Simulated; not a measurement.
All-electron atom: In4+ in [Kr] 4d9. All-electron calculation, Dirac Kohn-Sham, SOGGA, spin-unpolarised, spherical densities, finite nucleus; open shells fill j = l - 1/2 first; Fermi nuclear charge, rms radius 4.6156 fm. Program: a radial shooting solver on a logarithmic mesh with Libxc functionals.

Unscreened Slater integrals over Kohn-Sham orbitals (eV). Large and small components are both included. Empty in this configuration: 5s1/2.

| integral | value |
|---|---|
| F0(4d5/2,4d5/2) | 22.075 |
| F2(4d5/2,4d5/2) | 11.144 |
| F4(4d5/2,4d5/2) | 7.3525 |
| F0(4d5/2,4d3/2) | 22.194 |
| F2(4d5/2,4d3/2) | 11.201 |
| G2(4d5/2,4d3/2) | 11.194 |
| G4(4d5/2,4d3/2) | 7.3858 |
| F0(4d5/2,4p3/2) | 24.008 |
| F2(4d5/2,4p3/2) | 12.095 |
| G1(4d5/2,4p3/2) | 15.352 |
| G3(4d5/2,4p3/2) | 9.4547 |
| F0(4d5/2,4p1/2) | 24.308 |
| G3(4d5/2,4p1/2) | 9.4061 |
| F0(4d5/2,5s1/2) | 14.139 |
| G2(4d5/2,5s1/2) | 2.1728 |
| F0(4d3/2,4d3/2) | 22.314 |
| F2(4d3/2,4d3/2) | 11.261 |
| F0(4d3/2,4p3/2) | 24.162 |
| F2(4d3/2,4p3/2) | 12.201 |
| G1(4d3/2,4p3/2) | 15.507 |
| G3(4d3/2,4p3/2) | 9.5553 |
| F0(4d3/2,4p1/2) | 24.469 |
| G1(4d3/2,4p1/2) | 15.488 |
| F0(4d3/2,5s1/2) | 14.165 |
| G2(4d3/2,5s1/2) | 2.1134 |
| F0(4p3/2,4p3/2) | 26.547 |
| F2(4p3/2,4p3/2) | 13.930 |
| F0(4p3/2,4p1/2) | 26.960 |
| G2(4p3/2,4p1/2) | 14.094 |
| F0(4p3/2,5s1/2) | 14.544 |
| G1(4p3/2,5s1/2) | 1.1405 |
| F0(4p1/2,4p1/2) | 27.400 |
| F0(4p1/2,5s1/2) | 14.604 |
| G1(4p1/2,5s1/2) | 1.0908 |
| F0(5s1/2,5s1/2) | 11.769 |

The run behind this took 0.17 s (wall time) on one thread (processor not recorded).
